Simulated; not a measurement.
Reactions of AlClH$_{4}$Si, SMILES `[AlH2][SiH2]Cl`.

Isolated molecules relaxed with PBE0-D4/def2-TZVP; ΔE leaves out vibrations. CBS: MP2 limit from def2 TZ/QZ plus the TZ coupled-cluster correction, frozen cores. This one scheme is used for every species. Functionals use def2-TZVPP. For Br, Ge outer-core shells are correlated without core-valence functions, which leaves a few kJ/mol of doubt a bond. Scalar relativity is left out up to krypton. Each species was taken in one conformer, which may not be the lowest.

| reaction | MP2/CBS(def2) (kJ/mol) | ωB97M-V (kJ/mol) | ωB97X-V (kJ/mol) | CCSD(T)/CBS(def2) (kJ/mol) |
| --- | --- | --- | --- | --- |
| `[AlH2][SiH2]Cl` → `[AlH3]` + `[SiH]Cl` | 208 | 184 | 206 | 197 |
| `[AlH2][SiH2]Cl` + `NCN` → `NC[NH][AlH2]` + `[SiH3]Cl` | -112 | -106 | -99 | -102 |
| `[AlH2][SiH2]Cl` + `C[SiH3]` → `[AlH2][SiH2]C[SiH3]` + HCl | 82 | 79 | 83 | 80 |
| `[AlH2][SiH2]Cl` + CH₃OH → `CO[SiH2][AlH2]` + HCl | 14 | 12 | 11 | 12 |
| `[AlH2][SiH2]Cl` + `OBS` → `OB(S)[SiH2]Cl` + `[AlH3]` | 19 | 18 | 21 | 22 |
| `[AlH2][SiH2]Cl` + `CNC(C)C` → `CC(C)N(C)[SiH2]Cl` + `[AlH3]` | -79 | -72 | -65 | -67 |
| `[AlH2][SiH2]Cl` + HBr → `Cl[SiH2]Br` + `[AlH3]` | -106 | -98 | -91 | -93 |
| `[AlH2][SiH2]Cl` + H₂ → `[AlH2][SiH3]` + HCl | 80 | 69 | 67 | 69 |
| `[AlH2][SiH2]Cl` + `[OH][GeH3]` → `Cl[SiH2][O][GeH3]` + `[AlH3]` | -132 | -127 | -122 | -122 |
| `[AlH2][SiH2]Cl` + H–F → `F[SiH2][AlH2]` + HCl | -18 | -27 | -29 | -24 |

Largest T1 diagnostic: 0.013, for `OBS`.

Wall times of runs on species here (2 to 19 atoms): PBE0-D4/def2-TZVPP single point (23 runs), 0.05 to 7.5 s each on 2 to 4 threads, plus one NVIDIA H100 GPU for one of the runs; PBE0-D4/def2-TZVP vibrational analysis (20 runs), 0.15 s to 7.6 min each on 2 to 4 threads. They ran on various AMD EPYC, Arm Neoverse and Intel Xeon processors (where recorded). Some hosts and some GPUs were shared, so the times are rough. The program was a development build.
